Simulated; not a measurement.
Species: the roentgenium ion Rg33+. Configuration: [Kr] 4d10 4f14 5s2 5p(1/2: 2, 3/2: 3) 5d10 5f(5/2: 1, 7/2: 0) (not the ground configuration). Method: Dirac Kohn-Sham, relativistic LDA (MacDonald-Vosko exchange, VWN5 correlation), spin-unpolarised, spherical densities, finite nucleus; Fermi nuclear charge, rms radius 6.05 fm (estimated from 0.836 A^(1/3) + 0.57 fm); computed with a radial shooting solver on a logarithmic mesh with Libxc functionals.

Normalised radial functions P(r) = r R(r) (large component), r in bohr:

r,4f7/2,5f7/2
0.0006734,0.0000,0.0000
0.0009966,0.0000,0.0000
0.001487,0.0000,0.0000
0.0022,0.0000,0.0000
0.003283,0.0000,0.0000
0.004858,0.0001,0.0000
0.007247,0.0003,0.0002
0.01081,0.0013,0.0008
0.016,0.0053,0.0033
0.02387,0.0209,0.0129
0.03533,0.0735,0.0450
0.0527,0.2337,0.1419
0.07799,0.6122,0.3641
0.1164,1.2912,0.7270
0.1736,1.9762,0.9404
0.2569,1.9934,0.4344
0.3832,1.1678,-0.8192
0.5672,0.3355,-1.5149
0.8461,0.0328,-0.8788
1.252,0.0007,-0.1577
1.868,0.0000,-0.0051

4f7/2: eigenvalue -1894.0 eV, 0 radial nodes, <r> = 0.256 bohr, 90 % of the charge inside 0.387 bohr. 5f7/2 (empty): eigenvalue -916.41 eV, 1 radial node at r = 0.299 bohr, <r> = 0.586 bohr, 90 % of the charge inside 0.846 bohr.

Cost: the run behind this took 0.14 s of wall time on one thread (processor not recorded).
